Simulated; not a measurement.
Worked example: the interaction energy

The pair of CH$_{2}$O (SMILES C=O, atoms 1–4) and SiH$_{4}$O (SMILES [SiH3]O, atoms 5–10), both closed shells, in one local arrangement (a lower one may exist), relaxed at PBE0-D4/def2-TZVP:

```csv
atom,x (Å),y (Å),z (Å)
C1,0.3353,0.0631,-2.3652
O2,-0.4215,0.6174,-1.6210
H3,1.0915,-0.6565,-1.9970
H4,0.3126,0.2454,-3.4564
Si5,-0.1879,-0.0093,1.1594
O6,0.0786,-0.4809,2.7248
H7,0.0180,1.4557,1.0217
H8,0.8233,-0.7729,0.3904
H9,-1.5690,-0.3655,0.7434
H10,-0.4809,-0.0964,3.3999
```

Both fragments are computed in the basis of the whole pair.

Computed with an electronic-structure code (basis: def2-TZVPPD and def2-QZVPPD); correlated methods freeze the cores.

Energies in eV:

| quantity | pair | first fragment | second fragment |
| --- | --- | --- | --- |
| Hartree–Fock, triple zeta (X = 3) | -13064.98756 | -3099.87407 | -9965.10131 |
| Hartree–Fock, quadruple zeta (X = 4) | -13065.46757 | -3100.00727 | -9965.44678 |
| MP2 correlation, X = 3 | -21.17261 | -10.75564 | -10.30766 |
| MP2 correlation, X = 4 | -22.68893 | -11.50175 | -11.06665 |
| CCSD(T) correlation, X = 3 | -22.90427 | -11.48777 | -11.30791 |

(1) Work out the interaction energy at the basis limit: extrapolate Hartree–Fock as E(X) = E∞ + A exp(−7.88 √X) and the MP2 correlation as E(X) = E∞ + B X^−2.97 (the exponents that Neese and Valeev fitted for def2-TZVPP and QZVPP, reused here for the diffuse sets), then add CCSD(T) − MP2 in triple zeta.

No T1 diagnostic of these runs exceeds 0.017.

## Answers

(1) Each step is linear, so take the differences first (pair − first fragment − second fragment): Hartree–Fock -0.01218 (X = 3) and -0.01352 (X = 4); MP2 correlation -0.10931 and -0.12053; CCSD(T) correlation -0.10859.
Two points give E∞ = E(4) + w [E(4) − E(3)], with w = 1/(exp(7.88 (2 − √3)) − 1) = 0.1377 for Hartree–Fock and w = 1/((4/3)^2.97 − 1) = 0.7407 for the correlation.
Hartree–Fock: -0.01352 + 0.1377 × (-0.00134) = -0.0137 eV.
MP2 correlation: -0.12053 + 0.7407 × (-0.01122) = -0.1288 eV.
CCSD(T) − MP2: -0.10859 − (-0.10931) = 0.0007 eV.
Sum: -0.0137 + (-0.1288) + 0.0007 = -0.1418 eV, or -3.27 kcal/mol. Plain CCSD(T) in triple zeta gives -0.1208 eV, so the larger basis shifts the result by -0.0210 eV.

For scale, one of the runs: CCSD(T)/def2-TZVPPD, 267 basis functions, launched by `dft run in.yaml --threads 4 --pin off --events-out ev --progress --plain --max-ram 9574MiB`. The run took 2.6 min on 4 CPU threads of an Arm Neoverse V2 (shared host), with 6.7 GiB of host memory at its peak.
